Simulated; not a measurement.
`C[SiH2]C(F)Cl` + H₂Te → `FC(Cl)[TeH]` + `C[SiH3]`  (substitution at a C–Si bond)

Gas-phase electronic energies from the program, PBE0-D4/def2-TZVP geometries. CCSD(T)/CBS adds triple-zeta CCSD(T) − MP2 to the extrapolated MP2 energy (def2 sets, frozen cores). This one scheme is used for every species. Functionals use def2-TZVPP. B3LYP here is the variant with VWN-RPA as its local correlation; programs differ in this. def2 core potentials past Kr. For Te outer-core shells are correlated without core-valence functions, which leaves a few kJ/mol of doubt a bond. One conformer a species, not always the lowest.

Question: Is it downhill or uphill in electronic energy at CCSD(T)/CBS, and by how much? (An estimate is asked.)

Answer: The calculation gave: Uphill: ΔE = +37.0 kJ/mol.

Question: What do these levels give: PBE-D4, B3LYP-D4, MP2/def2-TZVPP, CCSD(T)/def2-TZVPP, HF/CBS(def2), MP2/CBS(def2)? (An estimate is asked.)

Answer: The calculation gave: PBE-D4 36.0, B3LYP-D4 38.7, MP2/def2-TZVPP 36.3, CCSD(T)/def2-TZVPP 40.9, HF/CBS(def2) 46.0, MP2/CBS(def2) 32.4 kJ/mol.

Largest T1 diagnostic among the species: 0.011.

In def2-TZVPP, CCSD(T) changes the Hartree–Fock value by −6.0 kJ/mol (the triples alone add −2.2 kJ/mol) and MP2 changes it by −10.6 kJ/mol. From PBE to PBE0 (25 % exact exchange), in def2-TZVPP and without D4, ΔE moves by +5.1 kJ/mol.

Wall times of runs on species here (3 to 11 atoms): PBE-D4/def2-TZVPP single point (4 runs), 0.3 to 3 s each; CCSD(T)/def2-TZVPP single point (4 runs), 0.75 s to 2.3 min each. They ran on 2 to 4 threads of Arm Neoverse V1 or Arm Neoverse V2 (where recorded). Some hosts were shared, so the times are rough. The program was a development build.
